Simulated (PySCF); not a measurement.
F2 (SMILES FF), singlet, at the geometry optimised at the base level. Base run: PBE0/6-31G*, frequencies (PySCF).

PySCF was given this input:
```python
from pyscf import gto, scf, dft
from pyscf.hessian import thermo

mol = gto.Mole()
mol.atom = '''
    F    -0.000000   -0.000000   -0.693782
    F     0.000000    0.000000    0.693782
'''
mol.basis = '6-31g*'
mol.charge = 0
mol.spin = 0
mol.verbose = 3
mol.build()

mf = dft.RKS(mol)
mf.xc = 'pbe0'
mf.kernel()
hess = mf.Hessian().kernel()
freq = thermo.harmonic_analysis(mf.mol, hess)
print('frequencies / cm-1', freq['freq_wavenumber'].round(1))
th = thermo.thermo(mf, freq['freq_au'], 298.15, 101325)
thermo.dump_thermo(mf.mol, th)
```

The base run was repeated with changes; each row names its change, and settings that it needs were set with it.

```tsv
change	lowest frequency (cm⁻¹, imaginary negative)	highest frequency (cm⁻¹)	ZPE (kcal/mol)	G - E (kcal/mol)	S (cal/mol/K)	symmetry number
base	1097	1097	1.57	-10.73	48.3	2
grids.level = 5	1096	1096	1.57	-10.73	48.3	2
basis, same geometry = STO-3G	…	…	…	…	…	2
grids.level = 1	1101	1101	1.57	-10.73	48.3	2
rotations projected out = off	11	1097	1.60	-14.24	64.0	2
basis, same geometry = cc-pVDZ	1058	1058	1.51	-10.79	48.3	2
temperature (K) = 1500	1097	1097	1.57	-78.44	61.4	2
geometry = the start, not optimised at this level	1046	1046	1.50	-10.82	48.3	2
basis, same geometry = def2-TZVP	1062	1062	1.52	-10.78	48.3	2
```

Problem. Some entries are withheld; supply them.

Solution. 
- basis, same geometry = STO-3G, lowest frequency (cm⁻¹, imaginary negative): 1327
- basis, same geometry = STO-3G, highest frequency (cm⁻¹): 1327
- basis, same geometry = STO-3G, ZPE (kcal/mol): 1.90
- basis, same geometry = STO-3G, G - E (kcal/mol): -10.40
- basis, same geometry = STO-3G, S (cal/mol/K): 48.2

Harmonic values, unscaled, for an ideal gas; the base geometry was optimised at the base level, and rows that don't name a geometry use it.
